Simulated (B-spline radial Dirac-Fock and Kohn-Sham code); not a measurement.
# Electron momentum distribution of No: Compton profiles

System: neutral nobelium in the configuration [Rn] 5f14 6d2 (not the ground configuration).

Calculated with a radial B-spline solver, using the impulse approximation on Dirac-Fock orbitals of the configuration average with a finite nucleus. pz is in atomic units of momentum; subshell profiles are per electron, for a selection of subshells; open shells are spread over both j values by their weights.

```
  pz   J total   J 3d5/2   J 5s1/2   J 6p3/2   J 6d5/2
0.45     10.52    0.0222     0.183     0.381     0.502
0.65     9.664    0.0222     0.175     0.342     0.254
0.95     8.561    0.0222     0.159     0.247    0.0911
 1.4     7.239    0.0222     0.128     0.107    0.0218
   2     6.111    0.0222    0.0855    0.0265   0.00366
 2.9     4.886    0.0222    0.0408    0.0152   0.00120
 4.3     3.222    0.0222    0.0220   0.00773  0.000874
 6.2     2.097    0.0221    0.0190   0.00167  0.000194
   9     1.421    0.0216   0.00556   0.00120  8.56e-05
  13    0.8179    0.0193   0.00291  0.000217  3.83e-05
  19    0.4075    0.0131  0.000955  0.000146  7.08e-06
  28    0.1779   0.00515  0.000281  2.35e-05  5.42e-06
  40   0.07463   0.00116  0.000142  1.21e-05  1.57e-06
  59   0.02627  0.000119  1.45e-05  5.85e-06    < 1e-6
  86  0.009478  7.98e-06  8.30e-06  1.15e-06    < 1e-6
 120  0.003827    < 1e-6  5.52e-06    < 1e-6    < 1e-6
```

Task: What is the peak value J(0), and which subshell contributes most to it?

Result: J(0) = 11.53. The 6p3/2 subshell gives the largest part, 14 %.

Mean momentum ⟨p⟩ by subshell (a.u.): 1s1/2 138, 2s1/2 48.9, 2p1/2 62.8, 2p3/2 46.7, 3s1/2 23.7, 3p1/2 28.1, 3p3/2 23.3, 3d3/2 28.0, 3d5/2 26.7, 4s1/2 12.7, 4p1/2 14.4, 4p3/2 12.4, 4d3/2 14.1, 4d5/2 13.5, 4f5/2 15.0, 4f7/2 14.7, 5s1/2 6.63, 5p1/2 7.16, 5p3/2 6.21, 5d3/2 6.40, 5d5/2 6.13, 5f5/2 5.09, 5f7/2 4.90, 6s1/2 2.72, 6p1/2 2.76, 6p3/2 2.15, 6d3/2 0.874, 6d5/2 0.823.
